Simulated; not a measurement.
`[F][GaH][ZnH]` + `OC(F)F` → `FC(F)[O][ZnH]` + `[F][GaH2]` at 298.15 K and 1 bar (cleavage of the Zn–Ga bond).

Program: an electronic-structure code. Geometries: PBE0-D4/def2-TZVP. ΔE: electronic, gas phase. CCSD(T)/CBS adds triple-zeta CCSD(T) − MP2 to the extrapolated MP2 energy (def2 sets, frozen cores). For Ga outer-core shells are correlated without core-valence functions, which leaves a few kJ/mol of doubt a bond. Scalar relativity is left out up to krypton. One conformer a species, not always the lowest.

| species | CCSD(T)/CBS energy (Eh) | H − E (kJ/mol) | S (J/(mol·K)) |
| --- | --- | --- | --- |
| `[F][GaH][ZnH]` | -3803.33961 | 55.7 | 320.7 |
| `OC(F)F` | -314.01610 | 111.3 | 274.1 |
| `FC(F)[O][ZnH]` | -2092.41029 | 105.0 | 342.8 |
| `[F][GaH2]` | -2024.95631 | 51.0 | 253.1 |

H − E and S are ideal-gas, rigid-rotor, harmonic terms from PBE0-D4/def2-TZVP, for one conformer and one mirror image of each species. 1 Eh = 2625.50 kJ/mol, R = 8.31446 J/(mol·K).

Q: By hand: ΔE, ΔH, ΔS and ΔG.

A: ΔE = (-2092.41029) + (-2024.95631) − (-3803.33961) − (-314.01610) = -0.01089 Eh = -28.6 kJ/mol. Δ(H − E) = 105.0 + 51.0 − 55.7 − 111.3 = -11.0, so ΔH = -39.6 kJ/mol. ΔS = 342.8 + 253.1 − 320.7 − 274.1 = 1.1 J/(mol·K). ΔG = -39.6 − 298.15 × (1.1)/1000 = -39.9 kJ/mol.

Q: By hand: the equilibrium constant, and the temperature at which ΔG would vanish if ΔH and ΔS stayed fixed.

A: log₁₀ K = −ΔG/(RT ln 10) = 7.0. ΔH and −TΔS have one sign here, so there is no such temperature.

The number of gas molecules stays the same, so ΔS is small and ΔH decides. A doubt of 5 kJ/mol in ΔE shifts log₁₀ K by 0.9 here. Other conformers and mirror images would add mixing entropy, several J/(mol·K) or more a flexible species. Modes under 60 cm⁻¹, often nearly free rotors, make the harmonic entropy too high. These are equilibria of isolated gas molecules and say nothing of rates. Largest T1 diagnostic: 0.016 (customary marks: 0.02 for closed shells, 0.045 for open ones).

ΔS is within the doubt of such terms, so its sign, and with it that verdict, could turn.

Wall-clock times of runs on species here (4 to 7 atoms): PBE0-D4/def2-TZVP relaxation (4 runs), 9.5 to 49 s each; PBE0-D4/def2-TZVP vibrational analysis (4 runs), 27 s to 2.5 min each. They ran on 2 to 4 threads of Arm Neoverse N1 or Arm Neoverse V2 (where recorded). Some hosts were shared, and the program was a development build.
